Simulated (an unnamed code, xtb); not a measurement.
Relative energy of two isomers of C6H4N2Se

Structure a: `N#CC1=CC[C@H](C#N)[Se]1`, a singlet. Structure b: `N#CC1=C[C@H](C#N)[Se]C1`, a singlet. Both are isolated molecules in the gas phase, relaxed with PBE0-D3(BJ)/def2-SVP, each in the lowest conformer that the search found.

Quicker runs give these differences E(b) − E(a): GFN2-xTB +0.010 eV; HF/STO-3G +0.019 eV (at GFN2-xTB geometries); r2SCAN-D4/def2-SVP +0.030 eV (at GFN2-xTB geometries).

Q: Estimate E(b) − E(a) at the level CCSD(T)/def2-SVP + ΔMP2/def2-TZVPP.

A: Too close to call at this level: CCSD(T)/def2-SVP + ΔMP2/def2-TZVPP gives E(b) − E(a) = −0.023 eV.

Level by level:

```json
{"level": "GFN2-xTB", "geometry": "GFN2-xTB", "E(b) − E(a) (eV)": "+0.010", "departure from the last row (eV)": "+0.033", "job, with rough time for the two": "optimisation"}
{"level": "HF/STO-3G", "geometry": "GFN2-xTB", "E(b) − E(a) (eV)": "+0.019", "departure from the last row (eV)": "+0.042", "job, with rough time for the two": "single point, 0.82 s"}
{"level": "r2SCAN-D4/def2-SVP", "geometry": "GFN2-xTB", "E(b) − E(a) (eV)": "+0.030", "departure from the last row (eV)": "+0.053", "job, with rough time for the two": "single point, 4.8 s"}
{"level": "PBE0-D3(BJ)/def2-SVP", "geometry": "PBE0-D3(BJ)/def2-SVP", "E(b) − E(a) (eV)": "+0.007", "departure from the last row (eV)": "+0.030", "job, with rough time for the two": "optimisation, 71 s"}
{"level": "HF/def2-SVP", "geometry": "PBE0-D3(BJ)/def2-SVP", "E(b) − E(a) (eV)": "−0.107", "departure from the last row (eV)": "−0.084", "job, with rough time for the two": "part of the CCSD(T) run"}
{"level": "MP2/def2-SVP", "geometry": "PBE0-D3(BJ)/def2-SVP", "E(b) − E(a) (eV)": "−0.014", "departure from the last row (eV)": "+0.009", "job, with rough time for the two": "part of the CCSD(T) run"}
{"level": "CCSD(T)/def2-SVP", "geometry": "PBE0-D3(BJ)/def2-SVP", "E(b) − E(a) (eV)": "−0.021", "departure from the last row (eV)": "+0.001", "job, with rough time for the two": "single point"}
{"level": "CCSD(T)/def2-SVP + ΔMP2/def2-TZVPP", "geometry": "PBE0-D3(BJ)/def2-SVP", "E(b) − E(a) (eV)": "−0.023", "departure from the last row (eV)": "", "job, with rough time for the two": "single point, 1.8 min"}
```

As drawn, both hold the same kinds of bond in the same numbers.

The largest departure from CCSD(T)/def2-SVP + ΔMP2/def2-TZVPP is that of HF/def2-SVP, 0.084 eV. The last row adds to CCSD(T) the change of the MP2 difference between the two basis sets, here −0.001 eV.

With thermal terms from frequencies at re-optimised GFN2-xTB minima (ideal gas, soft modes damped towards free rotors, one conformer each, 298.15 K, 1 atm): the zero-point term adds −0.015 eV; ΔH is −0.037 and ΔG −0.050 eV.

The correlated steps freeze 17 core orbitals; the filled d shell of Se is correlated, in a basis made for valence electrons. Programs: unnamed code, xtb 6.7.1; the last row on 2 threads of Intel(R) Xeon(R) 6975P-C (Granite Rapids) on a shared host.

Wall time of the runs with 13 atoms in the input: unnamed code (10 runs), 0.4 to 39 s each. They ran on 2 threads of Intel Xeon 6975P-C (Granite Rapids). The machines were shared, so the times are rough. The unnamed code was a development build.
